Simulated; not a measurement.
The numbers below are computed, except where a source is named.
All-electron atom: the berkelium ion Bk+ in [Hg] 5f(up 4.5, down 4.5) 7s2 6p(up 2.5, down 2.5) (fractional occupations, a model configuration). Code: a radial shooting solver on a logarithmic mesh with Libxc functionals. Model: scalar-relativistic Kohn-Sham, LDA (Slater exchange, Perdew-Wang correlation), spin-polarised, spherical densities, finite nucleus; Fermi nuclear charge, rms radius 5.82 fm (estimated from 0.836 A^(1/3) + 0.57 fm).

Local quantities along the radius. ELF = 1/(1 + alpha^2) is the electron localisation function; alpha = (tau - tau_W)/tau_unif compares the Pauli kinetic energy density with that of the uniform gas (summed over spins); -r V(r) is the screened charge that the Kohn-Sham potential of spin up presents (atomic units); 4 pi r^2 rho is in e/bohr. tau is taken from the large components.

r (bohr)	ELF	alpha	-r V(r)	4 pi r^2 rho
0.0006062	1.000	0.01624	96.58	15.43
0.0007057	1.000	0.01722	96.51	18.82
0.0008282	1.000	0.01846	96.42	23.09
0.0009719	1.000	0.01996	96.32	28.20
0.001141	1.000	0.02180	96.19	34.25
0.001328	0.999	0.02394	96.06	40.96
0.001558	0.999	0.02675	95.89	49.11
0.001828	0.999	0.03032	95.70	58.40
0.002146	0.999	0.03493	95.47	68.78
0.002498	0.998	0.04066	95.22	79.54
0.002931	0.998	0.04871	94.91	91.52
0.00344	0.996	0.05979	94.55	103.8
0.004037	0.994	0.07541	94.14	115.6
0.0047	0.991	0.09671	93.69	125.8
0.005515	0.983	0.1298	93.15	134.6
0.006472	0.968	0.1806	92.53	140.4
0.007595	0.937	0.2603	91.82	142.6
0.008842	0.875	0.3786	91.05	141.3
0.01038	0.755	0.5697	90.13	136.7
0.01218	0.585	0.8430	89.09	130.6
0.01429	0.426	1.160	87.91	125.5
0.01663	0.345	1.378	86.65	124.6
0.01952	0.349	1.365	85.16	130.4
0.02291	0.440	1.127	83.49	143.9
0.02688	0.581	0.8488	81.62	163.0
0.0313	0.694	0.6648	79.66	181.0
0.03673	0.745	0.5846	77.37	192.6
0.0431	0.718	0.6271	74.86	191.2
0.05058	0.597	0.8208	72.11	177.7
0.05888	0.436	1.137	69.29	161.6
0.0691	0.350	1.362	66.08	153.5
0.08108	0.421	1.173	62.63	161.7
0.09515	0.588	0.8366	58.98	179.5
0.1108	0.693	0.6657	55.32	188.3
0.13	0.671	0.6997	51.33	175.3
0.1525	0.493	1.014	47.21	145.1
0.179	0.323	1.448	43.00	121.7
0.2084	0.379	1.279	38.97	121.6
0.2446	0.595	0.8243	34.74	135.2
0.287	0.711	0.6379	30.63	136.5
0.3368	0.666	0.7074	26.76	112.6
0.3921	0.477	1.047	23.36	79.62
0.4601	0.304	1.514	20.05	55.35
0.54	0.394	1.240	16.99	47.65
0.6336	0.596	0.8234	14.17	46.05
0.7377	0.629	0.7681	11.73	41.13
0.8657	0.537	0.9287	9.489	32.18
1.016	0.441	1.125	7.608	23.62
1.192	0.428	1.156	6.084	17.40
1.388	0.461	1.081	4.936	12.94
1.629	0.456	1.093	3.996	8.892
1.911	0.360	1.332	3.280	5.544
2.243	0.229	1.834	2.743	3.232
2.611	0.168	2.225	2.371	1.969
3.064	0.214	1.914	2.096	1.263
3.596	0.411	1.196	1.903	0.8269
4.22	0.678	0.6887	1.750	0.4876
4.912	0.831	0.4502	1.616	0.2448
5.765	0.888	0.3549	1.477	0.09149
6.765	0.881	0.3670	1.342	0.02503
7.939	0.794	0.5100	1.220	0.004804
9.242	0.541	0.9204	1.129	0.0006915

On this mesh the ELF has minima near r = 0.017, 0.069, 0.18, 0.46, 1.2, 2.6 bohr, which separate the shells, and maxima near 0.037 (0.75), 0.11 (0.69), 0.29 (0.71), 0.74 (0.63), 1.4 (0.46), 5.8 (0.89).

The run behind this took 0.35 s of wall time on one thread of Intel Xeon Platinum 8488C. The host was shared, so the time is rough.
